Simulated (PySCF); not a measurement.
Theory: PySCF 2.14.0, delta-SCF UKS SCAN, pcX-2 on the ionised atom, pcseg-1 elsewhere, spin-free X2C. Geometries: GFN2-xTB; isolated species, one conformer each. Values against the vacuum level.

**Question.** Rank by computed C 1s binding energy, lowest first.
A. C5 in `[CH2:1]=[N:2][C:3](=[CH2:4])[C:5]#[N:6]`
B. C2 in `[CH3:1][CH:2]([C:3]#[N:4])[C:5]#[N:6]`
C. Carbon in `C[Si@@H](N)P`
D. C2 in `[F:1][C:2]1([F:3])[CH2:4][C@H:5]1[Cl:6]`

**Answer.** C (289.97 eV), A (292.33 eV), B (294.11 eV), D (295.94 eV).

From the lowest up, the atoms are bonded to: 3 H and Si (289.97); N (triple bond) and C (292.33); 3 C and H (294.11); 2 F and 2 C (295.94).

**Question.** Rank by computed N 1s binding energy, lowest first.
A. Nitrogen in `P[Si@H](N)C`
B. N2 in `[CH2:1]=[N:2][C:3](=[CH2:4])[C:5]#[N:6]`
C. Nitrogen in `[SiH3]N([SiH3])[PH-]`
D. N4 in `[NH2:1][CH2:2][SiH2:3][NH:4][SiH3:5]`

**Answer.** C (398.70 eV), D (403.69 eV), A (404.56 eV), B (405.80 eV).

The highest is bonded to C (double bond) and C, the lowest to P and 2 Si in a species of charge -1; the range is 7.10 eV.

The basis sets have no added diffuse functions, a weakness for anions.

Cost: 6 timed runs behind this (inputs of 9 to 15 atoms) took 21 s to 2.1 min of wall time each (median 34 s), on one thread of Arm Neoverse N1 or Arm Neoverse V1 (where recorded). Some hosts were shared with other jobs, which can slow a run.
